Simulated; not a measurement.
All-electron atom: Br12+ in [Ar] 3d5 (the NIST ground configuration).

All-electron calculation, non-relativistic Kohn-Sham, PBE, spin-polarised, spherical densities, point nucleus; open shells are filled with parallel spins first. Program: a radial shooting solver on a logarithmic mesh with Libxc functionals.

Energy parts (Ry):
part                        energy
total                  -5023.03964
kinetic                 5020.97873
electron-nucleus      -11444.68591
Hartree                 1561.79414
exchange-correlation    -161.12659

Orbitals (lengths in bohr, moments of r in powers of bohr; r(90%) holds 90 % of the orbital's charge):
| orbital | occ. | eigenvalue (Ry) | <1/r> | r(90%) | <r^2> |
|---|---|---|---|---|---|
| 1s up | 1 | -986.7086 | 34.50 | 0.0778 | 0.002556 |
| 1s down | 1 | -986.7068 | 34.50 | 0.0778 | 0.002556 |
| 2s up | 1 | -148.7009 | 7.653 | 0.298 | 0.04403 |
| 2s down | 1 | -148.1477 | 7.673 | 0.298 | 0.04383 |
| 2p up | 3 | -136.4972 | 7.628 | 0.272 | 0.03405 |
| 2p down | 3 | -136.0943 | 7.645 | 0.271 | 0.03384 |
| 3s up | 1 | -39.11685 | 2.706 | 0.776 | 0.3184 |
| 3s down | 1 | -38.36648 | 2.683 | 0.781 | 0.3223 |
| 3p up | 3 | -34.84862 | 2.624 | 0.784 | 0.3166 |
| 3p down | 3 | -34.08204 | 2.598 | 0.791 | 0.3216 |
| 3d up | 5 | -27.46294 | 2.461 | 0.777 | 0.2886 |
| 3d down | 0 | -26.60227 | 2.437 | 0.790 | 0.2970 |

The highest occupied level is 3d up at -373.65 eV. Virial ratio -V/T = 2.00041. The density falls to 0.001 e/bohr^3 at r = 1.54 bohr.

Run time: the calculation behind this took 0.09 s of wall time on one thread (processor not recorded).
